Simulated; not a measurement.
I+, configuration [Kr] 4d10 5s2 5p3 6s1 (not the ground configuration).

All-electron calculation, non-relativistic Kohn-Sham, SOGGA, spin-polarised, spherical densities, point nucleus; open shells are filled with parallel spins first (spin-orbit coupling, left out, can overturn this in heavy ions); relativity is left out, which matters for an element this heavy. Program: a radial shooting solver on a logarithmic mesh with Libxc functionals.

Energy parts (eV):
part                       energy
total                 -188197.961
kinetic                188130.390
electron-nucleus      -446178.636
Hartree                 74539.937
exchange-correlation    -4689.652

Orbitals (lengths in bohr, moments of r in powers of bohr; r(max) is where P^2 peaks):
orbital  occ.  eigenvalue (eV)      <r^4>      <r>   r(max)
1s up       1        -31646.36  3.063e-06  0.02869  0.01900
1s down     1        -31646.24  3.063e-06  0.02869  0.01900
2s up       1        -4779.968  0.0005435   0.1235   0.1050
2s down     1        -4779.909  0.0005435   0.1235   0.1050
2p up       3        -4493.398  0.0003535   0.1052  0.08203
2p down     3        -4493.298  0.0003535   0.1052  0.08203
3s up       1        -973.6170    0.02280   0.3281   0.2989
3s down     1        -973.5084    0.02280   0.3281   0.2990
3p up       3        -853.0532    0.02182   0.3184   0.2854
3p down     3        -852.9315    0.02182   0.3184   0.2854
3d up       5        -628.7352    0.01770   0.2890   0.2324
3d down     5        -628.6215    0.01769   0.2890   0.2324
4s up       1        -180.6988     0.6606   0.7701   0.7077
4s down     1        -180.4512     0.6575   0.7698   0.7079
4p up       3        -138.5364     0.8301   0.8050   0.7267
4p down     3        -138.2644     0.8222   0.8041   0.7269
4d up       5         -66.6744      1.640   0.9152   0.7752
4d down     5         -66.2472      1.577   0.9097   0.7750
5s up       1         -29.3528      27.40    1.958    1.750
5s down     1         -26.7196      27.39    1.948    1.728
5p up       3         -19.5838      50.08    2.248    1.966
5p down     0         -16.8563      52.99    2.263    1.950
6s up       1          -6.9142      991.0    4.854    4.457

The highest occupied level is 6s up at -6.914 eV. The configuration is held as typed, so some empty levels lie below it. The density falls to 0.001 e/bohr^3 at r = 4.93 bohr. The electron density at the nucleus is 1.05e+05 e/bohr^3. Virial ratio -V/T = 2.00036.

The calculation behind this needed 0.27 s of wall time on one thread (processor not recorded).
